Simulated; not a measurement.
`C[CH2][Ge][NH2]` + H₂O → `C[CH2][Ge][OH]` + NH₃  (formal hydrolysis of a Ge–N bond)

Calculated with an electronic-structure code (gas phase, PBE0-D4/def2-TZVP geometries, no zero-point term in ΔE). CCSD(T)/CBS is the MP2 limit (def2-TZVPP, def2-QZVPP) plus CCSD(T) − MP2 in def2-TZVPP, frozen cores. This one scheme is used for every species. Functionals use def2-TZVPP. For Ge outer-core shells are correlated without core-valence functions, which leaves a few kJ/mol of doubt a bond. Scalar relativity is left out up to krypton. Each species was taken in one conformer, which may not be the lowest.

`C[CH2][Ge][NH2]`:

Z-matrix (Å, degrees):
```
C
C 1 1.528
H 1 1.094 2 111.5
H 1 1.094 2 112.0 3 120.3
H 1 1.095 2 111.7 3 -119.8
Ge 2 2.010 1 110.0 3 63.2
H 2 1.095 1 110.8 3 -58.8
H 2 1.094 1 110.0 3 -177.1
N 6 1.819 2 95.7 1 -88.8
H 9 1.009 6 125.3 2 -2.8
H 9 1.007 6 122.4 2 176.7
```

H₂O:

Z-matrix (Å, degrees):
```
O
H 1 0.960
H 1 0.960 2 105.1
```

`C[CH2][Ge][OH]`:

Z-matrix (Å, degrees):
```
C
C 1 1.519
H 1 1.095 2 111.8
H 1 1.094 2 112.3 3 119.7
H 1 1.095 2 111.7 3 -120.7
Ge 2 2.014 1 118.5 3 60.4
H 2 1.099 1 111.0 3 -61.7
H 2 1.099 1 111.0 3 -177.6
O 6 1.789 2 99.7 1 -0.3
H 9 0.963 6 114.7 2 -0.0
```

NH₃:

```xyz
4

N     0.195   -0.096   -0.179
H    -0.656   -0.643   -0.223
H     0.519   -0.125    0.780
H    -0.058    0.864   -0.378
```

CCSD(T)/CBS gives -0.10 eV.

Another level gave -0.18 eV. Which?
A. PBE0/def2-TZVPP
B. revPBE/def2-TZVPP
C. B97M-V/def2-TZVPP
D. MP2/def2-TZVPP

B. revPBE -0.18, PBE0 -0.14, MP2/def2-TZVPP -0.10, B97M-V -0.23 eV.

Largest T1 diagnostic among the species: 0.014.

From PBE to PBE0 (25 % exact exchange), in def2-TZVPP and without D4, ΔE moves by +0.04 eV. Leaving LDA and LC-ωPBE aside and taking each functional with its dispersion term where it has one, the values, not all of them listed here, spread over 0.12 eV, from B97M-V to PBE-QIDH. LDA lies +0.03 eV from PBE without D4. In def2-TZVPP, CCSD(T) changes the Hartree–Fock value by +0.04 eV (the triples alone add −0.00 eV) and MP2 changes it by +0.06 eV.

CCSD(T)/CBS has its own doubt, a few kJ/mol and more with outer-core shells, so smaller differences from it don't rank the levels.

Wall-clock times of runs on species here (3 to 11 atoms): PBE0-D4/def2-TZVPP single point (4 runs), 0.2 to 1.6 s each on 2 to 4 threads; LC-wPBE/def2-TZVPP single point (2 runs), 0.75 to 1.5 s each on 2 to 4 threads; CCSD(T)/def2-QZVPP single point (2 runs), 1.4 to 10 s each on 2 threads; PBE0-D4/def2-TZVP relaxation (4 runs), 0.8 to 39 s each on 2 to 4 threads; CCSD(T)/def2-TZVPP single point (4 runs), 0.3 to 39 s each on 2 to 4 threads; PBE0-D4/def2-TZVP vibrational analysis (4 runs), 0.8 to 84 s each on 2 to 4 threads. They ran on AMD EPYC 7R13 or Intel Xeon 6975P-C (where recorded). Some hosts were shared with other jobs. The program was a development build.
